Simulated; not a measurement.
Consider the formal exchange of groups at a B–H bond: `B[SiH2]O` + `BCC(F)Br` → `BB[SiH2]O` + `CC(F)Br`.

Program: an electronic-structure code. Geometries: PBE0-D4/def2-TZVP. ΔE: electronic, gas phase. CCSD(T)/CBS adds triple-zeta CCSD(T) − MP2 to the extrapolated MP2 energy (def2 sets, frozen cores). DFT in def2-TZVPP. B3LYP here is the variant with VWN-RPA as its local correlation; programs differ in this. For Br outer-core shells are correlated without core-valence functions, which leaves a few kJ/mol of doubt a bond. Scalar relativity is left out up to krypton. Each species was taken in one conformer, which may not be the lowest. Close contacts that the SMILES don't draw, and that count in the energies: H···B 1.34 Å in `BB[SiH2]O`.

CCSD(T)/CBS gives -0.35 eV.

(1) Another level gave -0.14 eV. Which?
A. B3LYP-D4/def2-TZVPP
B. PBE0-D4/def2-TZVPP
C. CCSD/def2-TZVPP
D. HF/def2-TZVPP

Largest T1 diagnostic among the species: 0.012.

## Answers

(1) C. CCSD/def2-TZVPP -0.14, B3LYP-D4 -0.22, PBE0-D4 -0.51, HF/def2-TZVPP 0.61 eV.

From PBE to PBE0 (25 % exact exchange), in def2-TZVPP and without D4, ΔE moves by +0.16 eV. In def2-TZVPP, CCSD(T) changes the Hartree–Fock value by −0.90 eV (the triples alone add −0.15 eV) and MP2 changes it by −1.01 eV.

CCSD(T)/CBS has its own doubt, a few kJ/mol and more with outer-core shells, so smaller differences from it don't rank the levels.

Wall-clock times of runs on species here (8 to 10 atoms): PBE0-D4/def2-TZVPP single point (4 runs), 2 to 3.4 s each on 2 to 4 threads; PBE0-D4/def2-TZVP vibrational analysis (3 runs), 49 s to 2.1 min each on 2 threads. The processor was Arm Neoverse V2 (where recorded). Some hosts were shared with other jobs. The program was a development build.
